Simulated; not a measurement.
AlH6N (SMILES N.[AlH3]) moved off its minimum; all values from the program, cores frozen in correlated methods.
(charge 0, multiplicity 1)
```xyz
8

Al    -0.6088    -0.0678     0.4878
H      0.1410    -0.7582     1.7498
H     -1.0041     1.4713     0.6501
H     -1.4120    -1.0244    -0.6348
N      1.0853     0.1436    -0.6936
H      0.7505     0.5651    -1.5183
H      1.4156    -0.7191    -1.0103
H      1.7845     0.6541    -0.3215
```

```
level                largest force (eV/Å)  on atom  rms difference from CCSD(T)/cc-pV(T+d)Z (eV/Å)  dipole (D)
-------------------  --------------------  -------  ----------------------------------------------  ----------
HF/def2-TZVPP                        3.37       N5                                           0.257        5.05
PBE/def2-TZVPP                       4.22       H8                                           0.130        4.97
r2SCAN/def2-TZVPP                    3.87       H8                                           0.018        5.05
B3LYP/def2-TZVPP                     3.88       H8                                           0.044        4.97
wB97M-V/def2-TZVPP                   3.85       H8                                           0.053        4.98
MP2/cc-pV(T+d)Z                      3.84       H8                                           0.039        4.98
CCSD(T)/cc-pV(T+d)Z                  3.90       H8                                           0.000        4.99
```

The differences count from one level among others, with limits of its own. Forces at CCSD(T)/cc-pV(T+d)Z (eV/Å):

```tsv
atom	Fx	Fy	Fz
Al1	0.233	-0.602	-0.305
H2	-0.336	0.032	-0.155
H3	-0.110	-0.051	-0.041
H4	0.272	0.485	0.659
N5	-3.401	-1.236	-0.350
H6	-0.393	1.059	-1.139
H7	0.816	-1.792	-0.164
H8	2.919	2.105	1.495
```
